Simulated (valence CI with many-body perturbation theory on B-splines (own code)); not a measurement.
## E1 line list for Pa LXXVIII

Calculated by configuration interaction combined with many-body perturbation theory (CI+MBPT): four valence electrons over a frozen Dirac-Fock core [Ne], a basis of 11 s, 11 p, 10 d, 8 f, 5 g, 2 h functions for each j, with the one-electron correlation potential Σ1 (screened to all orders), the two-electron term Σ2, the three-electron term Σ3, Breit, model QED; selected single and double excitations, second order for the rest, scaled by the run's own slope (own B-spline code, finite nucleus).

The last digits are not significant, and no measured levels were compared; by estimate large intervals hold to a few tenths of a per cent, small ones and those within an open d or f shell to about a per cent. Among the levels kept, up to 600 cm⁻¹ of a level comes from second order outside the variational space, and about a tenth of that is noise between levels of different J, which matters for small intervals.

Lines 201 to 250 of 553 in falling wavelength, among levels below 3914.5 eV, chosen from the strongest by gf and those to the six lowest levels. Wavelengths and rates use the calculated energies. Electric multipoles are in the length gauge with retardation, E1 and E2 with the static RPA response of the core. Weak lines are less certain than strong ones. Lines between different terms over intervals too small for the method are left out, as are lines whose strength nearly cancels. The highest levels of a list are the least certain.

Levels are named by their leading jj configuration (3d3/2^4 stands for four electrons in 3d with j = 3/2), which in mixed levels can hold well under half, so a name can repeat and another be missing. Letters in brackets count levels of one name in rising energy.

```
λ vac (Å)                           Upper                           Lower   A (s⁻¹)  S (a.u.)
    22.86          (3s 3p1/2^2 3d5/2) J=2          (3s 3p1/2^2 3p3/2) J=2  1.26e+11  3.70e-03
    22.83      (3s 3p3/2^2 3d5/2) J=2 [b]                (3s 3p3/2^3) J=2  3.44e+11  1.01e-02
    22.77           (3p1/2^2 3d5/2^2) J=2  (3s 3p1/2 3d3/2 3d5/2) J=2 [a]  4.08e+11  1.19e-02
    22.74      (3s 3p1/2 3d5/2^2) J=1 [a]  (3s 3p1/2 3p3/2 3d5/2) J=1 [a]  5.02e+11  8.74e-03
    22.65      (3s 3p1/2 3d5/2^2) J=3 [a]  (3s 3p1/2 3p3/2 3d5/2) J=3 [a]  1.61e+11  6.48e-03
    22.65      (3s 3p1/2 3d5/2^2) J=4 [a]  (3s 3p1/2 3p3/2 3d5/2) J=4 [a]  4.71e+11  2.43e-02
    22.59  (3s 3p1/2 3d3/2 3d5/2) J=3 [b]  (3s 3p1/2 3p3/2 3d3/2) J=3 [a]  1.46e+11  5.81e-03
    22.16  (3s 3p1/2 3p3/2 3d5/2) J=3 [c]      (3s 3p1/2 3p3/2^2) J=2 [a]  2.12e+11  7.98e-03
    17.48              (3s^2 3p3/2^2) J=2          (3s^2 3p1/2 3d3/2) J=2  1.08e+09  1.42e-05
    17.13              (3s^2 3p3/2^2) J=2          (3s 3p1/2^2 3p3/2) J=1  1.07e+10  1.33e-04
    16.53              (3s^2 3p3/2^2) J=0          (3s 3p1/2^2 3p3/2) J=1  9.49e+09  2.11e-05
    16.42              (3s^2 3p3/2^2) J=2          (3s 3p1/2^2 3p3/2) J=2  3.76e+09  4.10e-05
    10.73   (3p1/2 3p3/2^2 3d3/2) J=3 [b]              (3s^2 3d3/2^2) J=2  5.76e+11  2.46e-03
    10.66      (3s 3p3/2^2 3d5/2) J=4 [a]          (3s^2 3p3/2 3d5/2) J=3  2.12e+12  1.14e-02
    10.52          (3s 3p3/2^2 3d5/2) J=0          (3s^2 3p3/2 3d5/2) J=1  4.64e+12  2.67e-03
    10.48  (3s 3p1/2 3p3/2 3d3/2) J=2 [a]          (3s^2 3p1/2 3d3/2) J=2  2.08e+11  5.90e-04
    10.46      (3s 3p3/2^2 3d3/2) J=3 [a]          (3s^2 3p3/2 3d3/2) J=2  3.01e+12  1.19e-02
    10.45      (3s 3p3/2^2 3d3/2) J=1 [a]          (3s^2 3p3/2 3d3/2) J=0  1.40e+12  2.37e-03
    10.44      (3s 3p1/2 3p3/2^2) J=2 [a]          (3s^2 3p1/2 3p3/2) J=2  6.58e+10  1.85e-04
    10.41  (3s 3p1/2 3p3/2 3d5/2) J=2 [a]          (3s^2 3p1/2 3d5/2) J=2  1.58e+12  4.41e-03
    10.39      (3s 3p3/2^2 3d3/2) J=2 [b]          (3s^2 3p3/2 3d3/2) J=1  2.53e+12  7.00e-03
    10.39  (3s 3p1/2 3p3/2 3d3/2) J=1 [a]          (3s^2 3p1/2 3d3/2) J=2  1.49e+11  2.47e-04
    10.36   (3p1/2 3p3/2^2 3d3/2) J=2 [b]  (3s 3p1/2 3p3/2 3d3/2) J=1 [d]  2.36e+12  6.49e-03
    10.35  (3s 3p1/2 3p3/2 3d3/2) J=2 [a]          (3s 3p1/2^2 3p3/2) J=1  5.60e+11  1.53e-03
    10.35          (3s 3p3/2^2 3d5/2) J=5          (3s^2 3p3/2 3d5/2) J=4  4.08e+12  2.46e-02
    10.34      (3s 3p1/2 3p3/2^2) J=2 [a]          (3s^2 3p1/2 3p3/2) J=1  3.14e+12  8.56e-03
    10.33  (3s 3p1/2 3p3/2 3d3/2) J=3 [a]          (3s^2 3p1/2 3d3/2) J=2  1.54e+11  5.85e-04
    10.32   (3p1/2 3p3/2^2 3d3/2) J=1 [a]  (3s 3p1/2 3p3/2 3d3/2) J=1 [c]  3.57e+12  5.81e-03
    10.31      (3s 3p3/2^2 3d5/2) J=4 [a]          (3s^2 3p3/2 3d5/2) J=4  2.93e+12  1.43e-02
    10.29  (3s 3p1/2 3p3/2 3d3/2) J=0 [a]          (3s 3p1/2^2 3p3/2) J=1  1.88e+11  1.01e-04
    10.29   (3p1/2 3p3/2^2 3d3/2) J=2 [c]  (3s 3p1/2 3p3/2 3d3/2) J=1 [d]  1.56e+12  4.18e-03
    10.28          (3s 3p3/2^2 3d3/2) J=4          (3s^2 3p3/2 3d3/2) J=3  7.04e+12  3.39e-02
    10.27   (3p1/2 3p3/2^2 3d3/2) J=1 [a]  (3s 3p1/2 3p3/2 3d3/2) J=1 [b]  2.70e+12  4.33e-03
    10.26       (3p1/2 3p3/2^2 3d3/2) J=0  (3s 3p1/2 3p3/2 3d3/2) J=1 [c]  1.21e+13  6.47e-03
    10.25   (3p1/2 3p3/2^2 3d3/2) J=3 [b]  (3s 3p1/2 3p3/2 3d3/2) J=2 [d]  8.50e+12  3.17e-02
    10.24      (3s 3p3/2^2 3d5/2) J=2 [a]          (3s^2 3p3/2 3d5/2) J=1  1.16e+12  3.07e-03
    10.23   (3p1/2 3p3/2^2 3d3/2) J=3 [a]  (3s 3p1/2 3p3/2 3d3/2) J=2 [c]  9.38e+11  3.47e-03
    10.22          (3s 3p1/2 3p3/2^2) J=3          (3s^2 3p1/2 3p3/2) J=2  2.23e+12  8.23e-03
    10.22  (3s 3p1/2 3p3/2 3d5/2) J=3 [b]          (3s^2 3p1/2 3d5/2) J=3  1.62e+12  5.97e-03
    10.21   (3p1/2 3p3/2^2 3d3/2) J=3 [a]  (3s 3p1/2 3p3/2 3d3/2) J=3 [c]  1.34e+12  4.92e-03
    10.19  (3s 3p1/2 3d3/2 3d5/2) J=2 [a]          (3s 3p1/2^2 3d5/2) J=2  1.53e+12  4.00e-03
    10.18       (3p1/2 3p3/2^2 3d3/2) J=4  (3s 3p1/2 3p3/2 3d3/2) J=3 [c]  5.50e+12  2.58e-02
    10.18           (3p1/2^2 3p3/2^2) J=2          (3s^2 3p1/2 3d3/2) J=2  3.12e+11  8.13e-04
    10.18   (3p1/2 3p3/2^2 3d3/2) J=2 [a]  (3s 3p1/2 3p3/2 3d3/2) J=2 [b]  4.46e+12  1.16e-02
    10.17             (3p1/2 3p3/2^3) J=1      (3s 3p1/2 3p3/2^2) J=1 [b]  8.97e+12  1.40e-02
    10.17  (3s 3p1/2 3p3/2 3d5/2) J=4 [b]          (3s^2 3p1/2 3d5/2) J=3  9.20e+11  4.30e-03
    10.13  (3s 3p1/2 3p3/2 3d5/2) J=2 [b]          (3s^2 3p1/2 3d5/2) J=3  1.99e+12  5.10e-03
    10.12   (3p1/2 3p3/2^2 3d3/2) J=1 [a]  (3s 3p1/2 3p3/2 3d3/2) J=2 [b]  2.70e+12  4.15e-03
    10.12      (3s 3p3/2^2 3d5/2) J=3 [b]          (3s^2 3p3/2 3d5/2) J=3  6.26e+11  2.24e-03
    10.12      (3s 3p3/2^2 3d5/2) J=2 [a]          (3s^2 3p3/2 3d5/2) J=3  3.26e+12  8.33e-03
```

The run behind this took 66 s on one thread of AMD EPYC 9R45 (Zen 5). The host was shared with other jobs, which can slow a run.
